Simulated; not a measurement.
All-electron atom: the platinum ion Pt24+ in [Kr] 4d10 4f7 5p1 (not the ground configuration). Method: Dirac Kohn-Sham, LDA (Slater exchange, Perdew-Wang correlation), spin-unpolarised, spherical densities, point nucleus; open shells fill j = l - 1/2 first; computed with a radial shooting solver on a logarithmic mesh with Libxc functionals.

Normalised radial functions P(r) = r R(r) (large component), r in bohr:

```
   r/bohr * 4f5/2, o 4f7/2, + 5p3/2 (the largest magnitude, 1.6, reaches the edge; | marks zero, & curves that meet)
 0.002403                             &
 0.002731                             &
 0.003129                             &
 0.003556                             &
 0.004042                             &
  0.00463                             &+
 0.005263                             &+
 0.006029                             &+
 0.006853                             &+
 0.007851                             &+
 0.008923                             & +
  0.01022                             & +
  0.01162                             & +
  0.01331                             &  +
  0.01513                             &  +
  0.01733                             &   +
   0.0197                             &    +
  0.02239                             &    +
  0.02565                             &     +
  0.02916                             &      +
   0.0334                             &      +
  0.03796                             &      +
  0.04349                             &      +
  0.04943                             |&    +
  0.05664                             |&   +
  0.06437                             |& +
  0.07375                             |+&
  0.08382                           + |  &
  0.09526                        +    |   &
   0.1091                     +       |     &
    0.124                    +        |       &
   0.1421                   +         |         &
   0.1615                    +        |            &
   0.1851                       +     |               &
   0.2103                            +|                  &
    0.241                             |    +                &
   0.2739                             |         +              &
   0.3138                             |            +            &
   0.3566                             |             +            &
   0.4086                             |          +              &
   0.4643                             |    +                  &
   0.5278                          +  |                    &
   0.6046                 +           |                *o
   0.6872          +                  |            *o
   0.7873      +                      |        &
   0.8948       +                     |     &
    1.025          +                  |  *o
    1.165               +             | &
    1.335                     +       |&
    1.517                         +   &
    1.738                           + &
    1.976                            +&
    2.263                             &
    2.572                             &
```

4f5/2: eigenvalue -746.41 eV, 0 radial nodes, <r> = 0.430 bohr, 90 % of the charge inside 0.660 bohr. 4f7/2: eigenvalue -741.64 eV, 0 radial nodes, <r> = 0.434 bohr, 90 % of the charge inside 0.665 bohr. 5p3/2 (empty): eigenvalue -584.15 eV, 3 radial nodes at r = 0.0760, 0.215, 0.503 bohr, <r> = 0.837 bohr, 90 % of the charge inside 1.17 bohr.

Time and hardware: the calculation behind this needed 0.19 s (wall time) on one thread of Arm Neoverse N1. The host was shared, so the time is rough.
